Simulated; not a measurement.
C4H6Br2CuN2⁻, that is CuBr2(NCMe)2 with one electron more. The state is a triplet with charge -1. Geometry PBE-D4/def2-SVP, that of the neutral doublet; atoms count from 1.

```xyz
15

Cu   -1.1885   -0.1642   -0.4565
Br   -2.0681   -1.4452   -2.2232
N     0.1687   -1.5533    0.1552
C     0.6414   -2.6141    0.2819
C     1.1796   -3.9572    0.3914
H     0.5855   -4.6425   -0.2483
H     1.1291   -4.3119    1.4405
H     2.2356   -3.9799    0.0551
Br   -3.2372    0.7002    0.3165
N    -0.1359    1.5606   -0.2205
C     0.0256    2.7088   -0.0786
C     0.1472    4.1422    0.1094
H     0.8943    4.3724    0.8948
H    -0.8362    4.5528    0.4174
H     0.4588    4.6314   -0.8352
```

The highest occupied level of the charge -1 triplet lies above zero (up to 2.22 eV). By energy differences it is unbound by 0.79 eV (vertical, against the charge 0 doublet, at PBE0-D4/def2-TZVP) and held by the finite basis. At PBE0-D4/def2-TZVP a singlet of charge -1 lies 2.76 eV below the triplet at the same geometry.

**Question.** Estimate the Mulliken populations from the PBE0/def2-TZVP orbitals of the program.

**Answer.** 
```tsv
atom	charge (e)	spin (α − β)	d electrons
Cu1	0.29	0.64	9.46
Br2	-0.51	0.18	–
N3	-0.03	0.17	–
C4	-0.20	0.24	–
C5	-0.28	-0.03	–
H6	0.16	0.00	–
H7	0.10	0.07	–
H8	0.12	0.04	–
Br9	-0.51	0.18	–
N10	-0.03	0.17	–
C11	-0.20	0.24	–
C12	-0.28	-0.03	–
H13	0.12	0.02	–
H14	0.15	0.01	–
H15	0.10	0.07	–
```
Mulliken values depend strongly on the basis.

**Question.** Where does the spin sit?

**Answer.** Summed by element: Cu 0.64, Br 0.36, N 0.34, C 0.43, H 0.22, of 2 unpaired in all. Largest on single atoms: Cu1 0.64, C11 0.24, C4 0.24.

**Question.** And the Mayer bond orders between heavy atoms (over 0.3)?

**Answer.** Cu1–Br2 0.73 (2.35 Å); Cu1–N3 0.54 (2.04 Å); Cu1–Br9 0.73 (2.35 Å); Cu1–N10 0.54 (2.03 Å); N3–C4 2.52 (1.17 Å); C4–C5 1.08 (1.45 Å); N10–C11 2.53 (1.17 Å); C11–C12 1.08 (1.45 Å).
